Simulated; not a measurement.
All-electron atom: the americium ion Am+ in [Xe] 4f14 5d10 5f7 6p6 7s1 7p2 (not the ground configuration). All-electron calculation, Dirac Kohn-Sham, PBE, spin-unpolarised, spherical densities, point nucleus; open shells fill j = l - 1/2 first. Program: a radial shooting solver on a logarithmic mesh with Libxc functionals.

Spin-orbit splittings of the eigenvalues, e(l+1/2) - e(l-1/2), with zeta = 2 splitting/(2l+1) and mean radii in bohr:

| shell | occ. | splitting (eV) | zeta (eV) | <r> j=l-1/2 | <r> j=l+1/2 |
|---|---|---|---|---|---|
| 2p | 6 | 4499 | 2999 | 0.04332 | 0.05398 |
| 3p | 6 | 1046 | 697.1 | 0.1314 | 0.1505 |
| 3d | 10 | 208.0 | 83.21 | 0.1295 | 0.1351 |
| 4p | 6 | 277.0 | 184.7 | 0.3015 | 0.3387 |
| 4d | 10 | 50.34 | 20.14 | 0.3342 | 0.3451 |
| 4f | 14 | 13.48 | 3.851 | 0.3314 | 0.3367 |
| 5p | 6 | 68.00 | 45.33 | 0.6496 | 0.7293 |
| 5d | 10 | 10.12 | 4.050 | 0.8085 | 0.8362 |
| 5f | 7 | 1.290 | 0.3686 | 1.219 | 1.250 |
| 6p | 6 | 11.71 | 7.807 | 1.509 | 1.731 |
| 7p | 2 | 1.491 | 0.9938 | 3.934 | 4.453 |

The calculation behind this took 0.28 s (wall time) on one thread (processor not recorded).
